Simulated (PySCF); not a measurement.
C5H10OSi.
Atom-mapped SMILES: `[CH3:1][O:2][C@@H:3]1[CH:4]=[CH:5][CH2:6][SiH2:7]1` (hydrogens: H8, H9, H10 on C1; H11 on C3; H12 on C4; H13 on C5; H14, H15 on C6; H16, H17 on Si7)

Cartesian coordinates in Å at the PBE0-D3(BJ)/def2-SVP level; atoms count from 1:
```
atom  x, y, z in Å
C1     2.5193   -0.0438   -0.8642
O2     1.5265   -0.8107   -0.2649
C3     0.5662   -0.0385    0.4186
C4    -0.3350   -0.9455    1.2087
C5    -1.6648   -0.8302    1.0923
C6    -2.2474    0.1985    0.1598
Si7   -0.7029    0.8962   -0.6989
H8     2.1074    0.6593   -1.6183
H9     3.0859    0.5567   -0.1234
H10    3.2163   -0.7249   -1.3722
H11    1.0835    0.6625    1.1121
H12    0.1295   -1.6879    1.8664
H13   -2.3345   -1.4750    1.6730
H14   -2.9811   -0.2489   -0.5313
H15   -2.7904    0.9833    0.7151
H16   -0.5838    0.4708   -2.1267
H17   -0.6132    2.3879   -0.6289
```

Linear response at wB97X-D/def2-SVPD (PySCF, frozen core in the response, non-relativistic). Isolated species at its PBE0-D3(BJ)/def2-SVP geometry (one conformer only).

Static isotropic polarisability: 89.08 au (13.20 Å³), principal values 71.8, 89.8, 105.7 au.

Question: What is the polarisability at 1064 nm and at the sodium D line?

Answer: 89.88 au at 1064 nm (+0.9 %), 91.76 au at 589.3 nm (+3.0 %). The rise at 589.3 nm is 3.37 times that at 1064 nm; a pure ω² law gives 3.26. The lowest singlet lies at 199 nm, shorter than both wavelengths.

Question: What is the isotropic C6 coefficient between two such molecules, C6 = (3/π)∫α(iω)² dω?

Answer: 3134 au (Eh·bohr⁶) by a ten-point quadrature over imaginary frequencies, which is 1870 eV·Å⁶ or 181 J·nm⁶/mol.

Question: Which effective excitation energy ω̄ makes London's formula C6 = (3/4)α²ω̄ exact here?

Answer: ω̄ = 4·C6/(3α²) = 0.527 Eh = 14.3 eV. A one-pole form α(ω) = α/(1 − ω²/ω̄²) fitted to the 1064 nm value gives 12.4 eV. London's choice of the ionisation energy (8.85 eV, ΔSCF at the same level) gives C6 = 1940 au, 38 % too low.

Question: What three-body coefficient follows from the one-pole estimate C9 = (3/4)·α·C6?

Answer: 209000 au. This is an estimate from the two numbers above, not a computed integral.

Question: How many electrons N does the Slater–Kirkwood formula C6 = (3/4)·√N·α^(3/2) need to give this C6?

Answer: N = (4·C6/3)²/α³ = 24.7; the species has 62 electrons in all.

Question: What n − 1 at the D line would an ideal gas of it have at 273.15 K and 1 atm (2.6868 × 10¹⁹ cm⁻³), by n − 1 = 2π·N·α′?

Answer: 22.95 × 10⁻⁴, a formal value whether or not that pressure can be reached.

Question: What does −C6/R⁶ come to at R = 12 Å between centres?

Answer: -61 J/mol. This is the leading, orientation-averaged term; C8 and higher terms are left out.

Question: The lowest 10 singlets have (eV, f): 6.22, 0.025; 6.71, 0.028; 6.86, 0.005; 7.17, 0.156; 7.39, 0.012; 7.49, 0.021; 7.60, 0.061; 7.70, 0.007; 7.85, 0.125; 8.11, 0.023. What share of the static polarisability do they carry in the sum over states α = Σ f/ω²?

Answer: 6.34 au, 7.1 % of α; the largest term, 2.25 au, is that of the state at 7.17 eV. Their oscillator strengths add up to 0.46. Higher states carry the rest.

wB97X-D is run here without its empirical dispersion term; that term would change no orbital, density or response property at a fixed geometry.

Timing: the TDDFT wB97X-D/def2-SVPD run behind this (17 atoms in its input) needed 2.9 min (wall time) on one thread of Arm Neoverse V2, with a peak memory of 1.2 GiB. The host was shared with other jobs, which can slow a run.
